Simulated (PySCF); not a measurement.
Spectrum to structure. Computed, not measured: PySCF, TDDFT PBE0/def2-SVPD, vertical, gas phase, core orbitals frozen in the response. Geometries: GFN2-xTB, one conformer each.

```csv
state,E (eV),f
S1,5.41,0.0042
S2,5.98,0.081
S3,6.29,0.016
S4,6.36,0.022
S5,6.45,0.037
S6,6.50,0.0029
```

Triplets computed (Tamm–Dancoff): 4.09, 4.37 eV.

**Question.** Which structure fits? All have the formula C8H8.
A. `C1=C\C=C/C=C\C=C/1`
B. `C#CC#CCCC=C`
C. `C1[C@@](C1=C)(C#C)C=C`

**Answer.** C. Its S1, at 5.41 eV, is the highest among the candidates; the nearest of the others has S1 at 4.77 eV. S1 is HOMO→LUMO (90%). Löwdin shares by element: HOMO carbon 61% or more (atoms not listed hold the other 39%); LUMO carbon 61% or more (atoms not listed hold the other 39%). At the same level the other candidates give, for their lowest levels:
- `C#CC#CCCC=C`: 4.77 eV (f 0.000); 4.97 eV (f 0.002); 4.98 eV (f 0.000); 6.50 eV (f 0.157); 6.55 eV (f 0.001); T1 3.81 eV; HOMO -7.15, LUMO -0.52 eV
- `C1=C\C=C/C=C\C=C/1`: 3.99 eV (f 0.000); 5.39 eV (f 0.001 summed over 2 states); 6.25 eV (f 0.584 summed over 2 states); 6.35 eV (f 0.000); 6.47 eV (f 0.000) [of 8 roots; the last level is left out, as the window may have cut its degenerate partner]; T1 3.04 eV; HOMO -6.36, LUMO -1.10 eV

Conformer computed: `[CH:1]#[C:2][C@@:3]1([CH:4]=[CH2:5])[CH2:6][C:7]1=[CH2:8]`: C2–C3–C4–C5 -168°.

Run times: 3 timed runs behind this (TDDFT PBE0/def2-SVPD; inputs of 16 atoms) took 31 to 60 s of wall time each, on one thread of Arm Neoverse N1 or Arm Neoverse V1 (where recorded). Some hosts were shared, so the times are rough.
